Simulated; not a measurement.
Q: Name a neutral molecule of Al, B, C, F and H with HOMO energy (B3LYP/def2-TZVPP) between -7.05 and -6.75 eV and HOMO–LUMO gap (PBE/def2-TZVPP) between 2.85 and 3.15 eV (PBE0-D4/def2-TZVP geometry).

A: `F[C]1=C[BH][AlH]1` (-6.81 eV, 2.97 eV); `C[BH][Al]([CH3])[F]` (-6.85 eV, 3.04 eV). Other molecules can fit too; these were computed, each in one conformer that needn't be the lowest.

B3LYP here is the variant with VWN-RPA as its local correlation; programs differ in this.

Wall times of runs on species here: PBE0-D4/def2-TZVP vibrational analysis (2 runs), 2.4 to 2.5 min each. They ran on 2 to 4 threads of AMD EPYC 7R43 or Arm Neoverse V1. Shared hosts; development build.
